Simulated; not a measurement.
Input (B3LYP-D3(BJ)/def2-TZVP):

Input:
```yaml
crystal:
  periodic: [false, false, false]
  atoms:
    - {symbol: Sb, position_ang: [0.05059184, -0.01611770, 1.06956264]}
    - {symbol: Cl, position_ang: [1.06335543, -1.70309338, -0.54365725]}
    - {symbol: Cl, position_ang: [-1.09684997, 1.63061042, -0.49317789]}
basis:
  gaussian:
    orbitals: def2-TZVP
hamiltonian:
  xc: b3lyp
  dispersion: d3bj
total_charge: -1
relax: {f_tol: 0.002, max_steps: 150}
```

Output:

```
Functional definition: B3LYP
integrals: 0.05 GiB planned
962 factors; their error is unknown
mean field: 0.45 GiB planned
mean field evaluation 1: about -31589.7388 eV, gradient 1.6e1 eV
mean field evaluation 2: about -31589.5526 eV, gradient 1.9e1 eV
mean field evaluation 4: about -31590.1936 eV, gradient 6.5e-1 eV
mean field evaluation 8: about -31590.3974 eV, gradient 8.9e-2 eV
mean field evaluation 16: about -31590.3975 eV, gradient 2.9e-5 eV
mean field -31590.39745866 eV, -1160.9256938653 hartree, gradient 2.9e-5 eV, S^2 0.000000; 0 other end points of the search recorded, 0 dependent functions left out
the calculation of the forces begins
reference -31590.39767858 eV, -1160.9257019472 hartree; 29, 29 occupied and 95, 95 virtual orbitals, 962 factors
relax step   1: F+E_penalty+E_count = -31590.58366807 eV  Δ(F+E_penalty+E_count) = +0.000e0 eV  max|allowed force component| = 4.225e-1 eV/Å  Δτ_max = 0.0000 Å  (29 SCF iters, accepted)
these checks for a lower state are left out or cut short: starts, cluster_reference, orbital_swaps, neighbouring_geometries, increment
integrals: 0.05 GiB planned
962 factors; their error is unknown
mean field: 0.46 GiB planned
mean field -31590.42095909 eV, -1160.9265574901 hartree, gradient 2.5e-5 eV, S^2 0.000000; 0 other end points of the search recorded, 0 dependent functions left out
the calculation of the forces begins
reference -31590.42117728 eV, -1160.9265655084 hartree; 29, 29 occupied and 95, 95 virtual orbitals, 962 factors
relax step   2: F+E_penalty+E_count = -31590.61275609 eV  Δ(F+E_penalty+E_count) = -2.909e-2 eV  max|allowed force component| = 3.212e-2 eV/Å  Δτ_max = 0.0944 Å  (30 SCF iters, accepted)
these checks for a lower state are left out or cut short: starts, cluster_reference, orbital_swaps, neighbouring_geometries, increment
integrals: 0.05 GiB planned
962 factors; their error is unknown
mean field: 0.46 GiB planned
mean field evaluation 32: about -31590.4208 eV, gradient 6.0e-6 eV
mean field -31590.42083620 eV, -1160.9265529739 hartree, gradient 6.0e-6 eV, S^2 0.000000; 0 other end points of the search recorded, 0 dependent functions left out
the calculation of the forces begins
reference -31590.42105442 eV, -1160.9265609936 hartree; 29, 29 occupied and 95, 95 virtual orbitals, 962 factors
relax step   3: F+E_penalty+E_count = -31590.61280252 eV  Δ(F+E_penalty+E_count) = -4.643e-5 eV  max|allowed force component| = 2.455e-2 eV/Å  Δτ_max = 0.0064 Å  (34 SCF iters, accepted)
these checks for a lower state are left out or cut short: starts, cluster_reference, orbital_swaps, neighbouring_geometries, increment
integrals: 0.05 GiB planned
962 factors; their error is unknown
mean field: 0.46 GiB planned
mean field -31590.42086335 eV, -1160.9265539717 hartree, gradient 6.0e-6 eV, S^2 0.000000; 0 other end points of the search recorded, 0 dependent functions left out
the calculation of the forces begins
reference -31590.42108154 eV, -1160.9265619900 hartree; 29, 29 occupied and 95, 95 virtual orbitals, 962 factors
relax step   4: F+E_penalty+E_count = -31590.61283642 eV  Δ(F+E_penalty+E_count) = -3.390e-5 eV  max|allowed force component| = 3.581e-4 eV/Å  Δτ_max = 0.0020 Å  (34 SCF iters, accepted)
integrals: 0.05 GiB planned
962 factors; their error is unknown
mean field: 0.46 GiB planned
mean field -31590.42086335 eV, -1160.9265539717 hartree, gradient 6.0e-6 eV, S^2 0.000000; 1 other end points of the search recorded, 0 dependent functions left out
the calculation of the forces begins
reference -31590.42108154 eV, -1160.9265619900 hartree; 29, 29 occupied and 95, 95 virtual orbitals, 962 factors
Total energy: -31590.61305461 eV, -1160.9336168703 hartree
Atom 0 at     0.051557    -0.016073     1.089188 Å, force     0.000034    -0.000031     0.000280 eV/Å
Atom 1 at     1.009794    -1.621194    -0.552129 Å, force     0.000206    -0.000327    -0.000128 eV/Å
Atom 2 at    -1.044253     1.548667    -0.504331 Å, force    -0.000240     0.000358    -0.000152 eV/Å
Dipole moment:     0.022576     0.006633     0.530924 e Å
```
